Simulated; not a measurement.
Reactions of H$_{5}$PSeSi (`P[SiH2][SeH]`).

Gas-phase electronic energies from the program, PBE0-D4/def2-TZVP geometries. CBS: MP2 limit from def2 TZ/QZ plus the TZ coupled-cluster correction, frozen cores. This one scheme is used for every species. Functionals use def2-TZVPP. B3LYP here is the variant with VWN-RPA as its local correlation; programs differ in this. Elements past krypton have def2 core potentials. For As, Ge, Se, Te outer-core shells are correlated without core-valence functions, which leaves a few kJ/mol of doubt a bond. Scalar relativity is left out up to krypton. One conformer a species, not always the lowest.

| reaction | CCSD/CBS(def2) (kcal/mol) | B3LYP-D4 (kcal/mol) | CCSD(T)/CBS(def2) (kcal/mol) |
| --- | --- | --- | --- |
| `P[SiH2][SeH]` + `O[AsH2]` → `PO[AsH2]` + `[SiH3][SeH]` | 9.0 | 8.4 | 9.7 |
| `P[SiH2][SeH]` + `OCF` → `FCO[SiH2][SeH]` + PH₃ | -17.5 | -17.5 | -16.9 |
| `P[SiH2][SeH]` + HCl → `P[SiH2]Cl` + H₂Se | -7.3 | -7.7 | -6.9 |
| `P[SiH2][SeH]` + `O[SiH](F)[SiH3]` → `O[SiH]([SiH3])P` + `F[SiH2][SeH]` | 3.0 | 2.7 | 2.9 |
| `P[SiH2][SeH]` + `O[SiH2]O` → `O[SiH2]OP` + `[SiH3][SeH]` | 8.9 | 8.2 | 9.7 |
| `P[SiH2][SeH]` + `C[O][Ge]([F])([F])[O]C` → `C[O][Ge]([F])([F])[SeH]` + `CO[SiH2]P` | -11.5 | -13.6 | -11.3 |
| `P[SiH2][SeH]` + `[CH3][AlH][SiH3]` → `[CH3][AlH][SiH2][SeH]` + `[SiH3]P` | 0.0 | 0.2 | 0.1 |
| `P[SiH2][SeH]` + `[OH][AlH2]` → `[AlH2][O]P` + `[SiH3][SeH]` | 7.6 | 6.9 | 8.7 |
| `P[SiH2][SeH]` + `C[SiH2][TeH]` → `C[SiH2][SiH2][SeH]` + `P[TeH]` | 12.3 | 10.5 | 12.2 |
| `P[SiH2][SeH]` + H–F → `F[SiH2]P` + H₂Se | -15.2 | -16.2 | -14.3 |

Largest T1 diagnostic: 0.014, for `[AlH2][O]P`.

Wall times of runs on species here (2 to 13 atoms): PBE0-D4/def2-TZVPP single point (28 runs), 0.15 to 5.5 s each on 2 to 4 threads, plus one NVIDIA H100 GPU for 2 of the runs; PBE0-D4/def2-TZVP vibrational analysis (23 runs), 1.2 s to 5 min each on 2 to 4 threads, plus one NVIDIA H100 GPU for one of the runs. They ran on various AMD EPYC, Arm Neoverse and Intel Xeon processors (where recorded). Some hosts and some GPUs were shared with other jobs. The program was a development build.
